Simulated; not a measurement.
Polarisabilities and homonuclear dispersion coefficients (atomic units). Code: a radial shooting solver on a logarithmic mesh with Libxc functionals. Model: scalar-relativistic Kohn-Sham, LB94 model potential, spin-polarised, spherical densities, finite nucleus; open shells are filled with parallel spins first (spin-orbit coupling, left out, can overturn this in heavy ions); Fermi nuclear charge, rms radius of each element as measured or else 0.836 A^(1/3) + 0.57 fm. Response by self-consistent Sternheimer equations with the Hartree and adiabatic LDA kernel, the relativistic mass of each level held fixed and spin-orbit coupling left out. For heavy and open-shell atoms this level of theory can miss by tens of per cent. "Uncoupled" leaves out the induced potential. Quadrupole and octupole values are given only where no p, d or f shell is open.

| species | configuration | alpha1 (bohr^3) | alpha1, uncoupled | alpha2 (bohr^5) | alpha3 (bohr^7) | C6 | C8 | recommended alpha1 |
|---|---|---|---|---|---|---|---|---|
| Md | [Rn] 5f13 7s2 | 76.09 | 131.9 | - | - | 918.1 | - | 109 +/- 20 |
| As | [Ar] 3d10 4s2 4p3 | 31.05 | 44.54 | - | - | 256.7 | - | 30 +/- 1 |
| Tl | [Hg] 6p1 | 49.23 | 73.06 | - | - | 471.6 | - | 50 +/- 2 |
| Se+ | [Ar] 3d10 4s2 4p3 | 14.01 | 21.21 | - | - | 85.46 | - | - |
| Yb3+ | [Xe] 4f13 | 4.470 | 8.746 | - | - | 22.48 | - | - |
| Hf | [Xe] 4f14 5d2 6s2 | 74.10 | 145.1 | - | - | 882.5 | - | 103 +/- 6 |
| Rb | [Kr] 5s1 | 189.3 | 224.0 | 4458 | 110500 | 2231 | 274800 | 319.8 +/- 0.3 |

Recommended values: Schwerdtfeger and Nagle, table of static dipole polarisabilities (2023 update), measured or computed.

Cost: 7 timed runs behind this needed 0.7 to 2.6 s of wall time each (median 1.4 s), on one thread (processor not recorded).
